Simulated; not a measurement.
The numbers below are computed, except where a source is named.
Lr+, configuration [Rn] 5f14 6d0.5 7s1.5 (fractional occupations, a model configuration). Code: a radial shooting solver on a logarithmic mesh with Libxc functionals. Model: Dirac Kohn-Sham, PBE, spin-unpolarised, spherical densities, point nucleus; open shells fill j = l - 1/2 first.

Normalised radial functions P(r) = r R(r) (large component), r in bohr:

```
   r/bohr * 6p3/2 (the largest magnitude, 0.927, reaches the edge; | marks zero)
0.0004884                             *
0.0005732                             *
0.0006673                             *
0.0007831                             *
 0.000919                             *
 0.001078                             *
 0.001255                             *
 0.001473                             *
 0.001729                             *
 0.002029                             *
 0.002362                             *
 0.002772                             *
 0.003253                             *
 0.003817                             |*
 0.004444                             |*
 0.005215                             |*
  0.00612                             |*
 0.007181                             |*
  0.00836                             | *
 0.009811                             | *
  0.01151                             |  *
  0.01351                             |  *
  0.01573                             |   *
  0.01846                             |   *
  0.02166                             |    *
  0.02542                             |    *
  0.02959                             |    *
  0.03473                             |   *
  0.04075                             |  *
  0.04782                             | *
  0.05567                             *
  0.06533                          *  |
  0.07667                        *    |
  0.08997                      *      |
   0.1047                      *      |
   0.1229                        *    |
   0.1442                            *|
   0.1693                             |  *
   0.1971                             |       *
   0.2312                             |         *
   0.2714                             |       *
   0.3185                             |  *
   0.3707                         *   |
   0.4351                  *          |
   0.5105               *             |
   0.5991                 *           |
   0.6975                        *    |
   0.8185                             |     *
   0.9605                             |               *
    1.127                             |                       *
    1.312                             |                          *
     1.54                             |                         *
    1.807                             |                     *
    2.121                             |                *
    2.469                             |           *
    2.897                             |      *
      3.4                             |   *
     3.99                             | *
    4.645                             |*
    5.451                             *
    6.396                             *
    7.506                             *
    8.738                             *
    10.25                             *
```

6p3/2: eigenvalue -33.038 eV, 4 radial nodes at r = 0.0541, 0.151, 0.340, 0.750 bohr, <r> = 1.59 bohr, 90 % of the charge inside 2.31 bohr.

Cost: the calculation behind this took 0.33 s (wall time) on one thread of Arm Neoverse N1. The host was shared, so the time is rough.
